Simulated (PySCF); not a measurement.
Method: PBE-D3(BJ)/def2-TZVP // PBE0-D3(BJ)/def2-SVP (PySCF 2.14.0). All species are isolated molecules in the gas phase. One relaxed conformer stands for a flexible species; it need not be the lowest. 

Reference species: [Al(Cl)3(H2O)] (neutral, multiplicity 1).

```
Item             Result
-------------  --------
HOMO–LUMO gap   5.62 eV
HOMO           -7.33 eV
```

Changed species: [Al(Cl)3(pyridine)] (adduct with pyridine; the reference has adduct with H2O).

Q: What does the change do to the HOMO–LUMO gap and HOMO?

A: the HOMO–LUMO gap decreases by 2.24 eV, to 3.38 eV; the HOMO rises by 0.48 eV, to -6.85 eV.
